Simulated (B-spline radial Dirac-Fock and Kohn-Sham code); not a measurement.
# How the binding energies of Ds⁸⁸⁺ add up

System: the Ds⁸⁸⁺ ion in the configuration 1s2 2s2 2p6 3s2 3p6 3d4 (predicted ground configuration); nuclear rms radius 6.0522 fm (A = 282).

Input of the calculation (task.json; shells as n, l, electrons):

```json
{"items": [{
  "Z": 110,
  "q": 88,
  "cfg": [[1, 0, 2], [2, 0, 2], [2, 1, 6], [3, 0, 2], [3, 1, 6], [3, 2, 4]],
  "A": 282,
  "rrms": 6.0522,
  "do": ["binding"]
}]}
```

Command: `python xray_run.py task.json out`

The computed values come from a radial finite-basis atomic code: Dirac-Fock ΔSCF + Breit + QED. The model has no electron correlation. Energies are counted from the vacuum level.

All terms are in eV, carry their sign (relaxation lowers the binding energy) and add up to the binding energy; ⟨r⟩ is the mean radius of the orbital in the initial state.

```csv
subshell,−ε (Koopmans),relaxation,Gaunt,retardation,QED,binding energy,⟨r⟩ (bohr)
K,191318.9,-59.42,-1012.96,96.92,-495.65,189847.8,0.010
L1,44970.8,-16.19,-138.32,11.59,-94.75,44733.2,0.041
L2,43978.7,-21.87,-223.61,14.07,-19.01,43728.3,0.032
L3,34078.1,-13.94,-120.71,31.59,-14.83,33960.2,0.045
M1,17091.1,-2.34,-34.89,3.67,-23.34,17034.2,0.106
M2,16663.8,-3.13,-53.94,3.47,-5.63,16604.6,0.098
M3,14053.2,-1.86,-29.96,8.72,-5.19,14024.9,0.118
"M4,5",13247.6,-2.48,-18.10,3.27,0.07,13230.4,0.106
```

For the deepest level, K (1s), the Breit terms make up -0.483 % of the binding energy, QED -0.261 % and orbital relaxation -0.031 %.

Spin-orbit splittings: 2p 9768.1 eV, 3p 2579.6 eV.

Going to the tabulated ground configuration of the next ion removes an electron from M4,5 (3d), computed at 13230.4 eV. NIST lists 13500 ± 300 eV as the ionisation energy of this species (theoretical), +269.64 eV from the computed value, within the stated uncertainty.
